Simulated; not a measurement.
Input:

Input:
```yaml
crystal:
  periodic: [false, false, false]
  atoms:
    - {symbol: B, position_ang: [-0.92994411, 0.36245407, -0.52356380]}
    - {symbol: F, position_ang: [-2.19740190, 0.25216418, -0.29244463]}
    - {symbol: B, position_ang: [0.54962741, -0.07742270, 0.09558151]}
    - {symbol: F, position_ang: [1.17597794, -1.16277611, -0.34738303]}
    - {symbol: F, position_ang: [1.23271102, 0.75226117, 0.87759560]}
basis:
  gaussian:
    orbitals: def2-SVP
hamiltonian:
  xc: {name: PBE0}
magnetization: {spin_polarized: true, initial_magnetization: 1}
```

Problem. What final total energy does it print?

Solution. -348.69337 Eh (PBE0/def2-SVP). The basis has 70 functions.
